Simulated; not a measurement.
Reactions of C$_{3}$H$_{7}$AlO$_{2}$, SMILES `C[CH]([AlH2])OC=O`.

Isolated molecules relaxed with PBE0-D4/def2-TZVP; ΔE leaves out vibrations. CCSD(T)/CBS is the MP2 limit (def2-TZVPP, def2-QZVPP) plus CCSD(T) − MP2 in def2-TZVPP, frozen cores. This one scheme is used for every species, atoms too. Functionals use def2-TZVPP. B3LYP here is the variant with VWN-RPA as its local correlation; programs differ in this. No spin–orbit coupling; open shells (•) take unrestricted orbitals. Spin–orbit coupling would lower the free atoms: a little for Al, C, O. For Ga outer-core shells are correlated without core-valence functions, so the limit isn't a true one: a few kJ/mol of doubt a bond, and 10 to 20 or more in all where bonds break to atoms. Scalar relativity is left out up to krypton. One conformer a species, not always the lowest. Close contacts that the SMILES don't draw, and that count in the energies: O···Al 2.06 Å in `C[CH]([AlH2])OC=O`; Cl···Al 2.56 Å in `C[CH]([AlH2])[SiH2]Cl`; Al···F 2.00 Å in `FC[S][AlH2]`.

```tsv
reaction	r2SCAN-D4 (kJ/mol)	B3LYP-D4 (kJ/mol)	B2PLYP (kJ/mol)
`C[CH]([AlH2])OC=O` + `NCN` → `NC[NH][AlH2]` + `CCOC=O`	-121	-124	-127
`C[CH]([AlH2])OC=O` + `[CH3][GaH2]` → `[AlH2][CH2][GaH2]` + `CCOC=O`	-43	-43	-46
`C[CH]([AlH2])OC=O` + `[SiH3]Cl` → `C[CH]([AlH2])[SiH2]Cl` + `O=CO`	-112	-105	-103
`C[CH]([AlH2])OC=O` + `FCS` → `FC[S][AlH2]` + `CCOC=O`	-144	-137	-143
`C[CH]([AlH2])OC=O` + `C[SiH2]N` → `C[SiH](N)[AlH2]` + `CCOC=O`	-8	-11	-9
`C[CH]([AlH2])OC=O` + `C=C=C=N` → `C=C=C=[N][AlH2]` + `CCOC=O`	-140	-144	-148
`C[CH]([AlH2])OC=O` + H₂ → `[AlH3]` + `CCOC=O`	-32	-39	-44
`C[CH]([AlH2])OC=O` → Al• + 3 C• + 7 H• + 2 O•	4957	4926	4879
`C[CH]([AlH2])OC=O` + H₂ → `C[CH2][AlH2]` + `O=CO`	-87	-92	-99
```

Q: Give the CCSD(T)/CBS values in the same order. (Estimate.)

A: Computed: -123, -47, -113, -147, -10, -137, -37, 4929, -93 kJ/mol.

Largest T1 diagnostic: 0.018, for Al•.

Wall-clock times of runs on species here (2 to 13 atoms): PBE0-D4/def2-TZVPP single point (18 runs), 0.05 to 4.1 s each on 2 to 4 threads; r2SCAN-D4/def2-TZVPP single point (18 runs), 0.2 to 7 s each on 2 to 4 threads; PBE0-D4/def2-TZVP relaxation (18 runs), 0.15 to 94 s each on 2 to 4 threads; PBE0-D4/def2-TZVP vibrational analysis (14 runs), 0.15 s to 3.2 min each on 2 threads. They ran on various AMD EPYC, Arm Neoverse and Intel Xeon processors (where recorded). Some hosts were shared, and the program was a development build.
